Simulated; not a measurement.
Xe38+, configuration [He] 2s2 2p4 3s2 3p6 (not the ground configuration).

Method: scalar-relativistic Kohn-Sham, exchange-only B88, spin-polarised, spherical densities, finite nucleus; open shells are filled with parallel spins first (spin-orbit coupling, left out, can overturn this in heavy ions); Fermi nuclear charge, rms radius 4.7859 fm; computed with a radial shooting solver on a logarithmic mesh with Libxc functionals.

Energy parts (Ry):
total: -11825.46410
kinetic: 12562.41221
electron-nucleus: -25735.12832
Hartree: 1555.58581
exchange: -208.33380

Orbitals (lengths in bohr, moments of r in powers of bohr; r(max) is where P^2 peaks):
1s up: occ. 1; eigenvalue (Ry) -2717.206; <1/r> 58.13; r(max) 0.01715; <r^4> 2.422e-06
1s down: occ. 1; eigenvalue (Ry) -2715.706; <1/r> 58.15; r(max) 0.01715; <r^4> 2.417e-06
2s up: occ. 1; eigenvalue (Ry) -566.4001; <1/r> 13.67; r(max) 0.09569; <r^4> 0.0003676
2s down: occ. 1; eigenvalue (Ry) -563.8761; <1/r> 13.64; r(max) 0.09577; <r^4> 0.0003708
2p up: occ. 3; eigenvalue (Ry) -529.8267; <1/r> 13.03; r(max) 0.07646; <r^4> 0.0002578
2p down: occ. 1; eigenvalue (Ry) -526.8856; <1/r> 13.00; r(max) 0.07655; <r^4> 0.0002607
3s up: occ. 1; eigenvalue (Ry) -215.4059; <1/r> 5.487; r(max) 0.2579; <r^4> 0.01055
3s down: occ. 1; eigenvalue (Ry) -215.0800; <1/r> 5.480; r(max) 0.2583; <r^4> 0.01061
3p up: occ. 3; eigenvalue (Ry) -203.6606; <1/r> 5.279; r(max) 0.2475; <r^4> 0.009860
3p down: occ. 3; eigenvalue (Ry) -203.2611; <1/r> 5.269; r(max) 0.2481; <r^4> 0.009938
3d up: occ. 0; eigenvalue (Ry) -189.9991; <1/r> 5.100; r(max) 0.1952; <r^4> 0.006386
3d down: occ. 0; eigenvalue (Ry) -189.3516; <1/r> 5.074; r(max) 0.1965; <r^4> 0.006491
4s up: occ. 0; eigenvalue (Ry) -111.3622; <1/r> 2.865; r(max) 0.5199; <r^4> 0.1246
4s down: occ. 0; eigenvalue (Ry) -111.2414; <1/r> 2.861; r(max) 0.5205; <r^4> 0.1251

The highest occupied level is 3p down at -2765.5 eV. The spin density at the nucleus is -23.8 e/bohr^3 (1s -103.5, 2s 68.9, 3s 10.8). Spin moment in Bohr magnetons: 2. The density falls to 0.001 e/bohr^3 at r = 0.79 bohr. The electron density at the nucleus is 2.828e+05 e/bohr^3 (large components only). Summed over all electrons, <r^2> = 0.7326 bohr^2, which gives a Langevin (diamagnetic) susceptibility term of -0.58 x 10^-6 cm^3/mol.

The calculation behind this took 0.1 s of wall time on one thread (processor not recorded).
